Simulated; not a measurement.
Reactions of ClH$_{5}$SiSn (`Cl[SiH2][SnH3]`).

Calculated with an electronic-structure code (gas phase, PBE0-D4/def2-TZVP geometries, no zero-point term in ΔE). CCSD(T)/CBS adds triple-zeta CCSD(T) − MP2 to the extrapolated MP2 energy (def2 sets, frozen cores). This one scheme is used for every species. DFT in def2-TZVPP. Elements past krypton have def2 core potentials. For Sn outer-core shells are correlated without core-valence functions, which leaves a few kJ/mol of doubt a bond. One conformer a species, not always the lowest.

```json
{"reaction": "`Cl[SiH2][SnH3]` + `CNCCN` → `CNC[SiH2]Cl` + `N[CH2][SnH3]`", "CCSD/CBS(def2) (eV)": "0.43", "r2SCAN-D4 (eV)": "0.47", "CCSD(T)/CBS(def2) (eV)": "0.42"}
{"reaction": "`Cl[SiH2][SnH3]` + H₂S → `S[SiH2][SnH3]` + HCl", "CCSD/CBS(def2) (eV)": "0.37", "r2SCAN-D4 (eV)": "0.35", "CCSD(T)/CBS(def2) (eV)": "0.35"}
{"reaction": "`Cl[SiH2][SnH3]` + H–F → `F[SiH2][SnH3]` + HCl", "CCSD/CBS(def2) (eV)": "-0.29", "r2SCAN-D4 (eV)": "-0.30", "CCSD(T)/CBS(def2) (eV)": "-0.26"}
{"reaction": "`Cl[SiH2][SnH3]` + `CSC(C)C` → `CC(C)[SiH2]Cl` + `C[S][SnH3]`", "CCSD/CBS(def2) (eV)": "-0.70", "r2SCAN-D4 (eV)": "-0.68", "CCSD(T)/CBS(def2) (eV)": "-0.69"}
{"reaction": "`Cl[SiH2][SnH3]` + `CSC` → `CS[CH2][SnH3]` + `[SiH3]Cl`", "CCSD/CBS(def2) (eV)": "0.43", "r2SCAN-D4 (eV)": "0.51", "CCSD(T)/CBS(def2) (eV)": "0.42"}
```

Largest T1 diagnostic: 0.013, for `F[SiH2][SnH3]`.

Wall-clock times of runs on species here (2 to 15 atoms): PBE0-D4/def2-TZVPP single point (15 runs), 0.15 to 4.6 s each; PBE0-D4/def2-TZVP vibrational analysis (13 runs), 1.2 s to 4.4 min each. They ran on 2 to 4 threads of various AMD EPYC and Arm Neoverse processors (where recorded). Some hosts were shared, so the times are rough. The program was a development build.
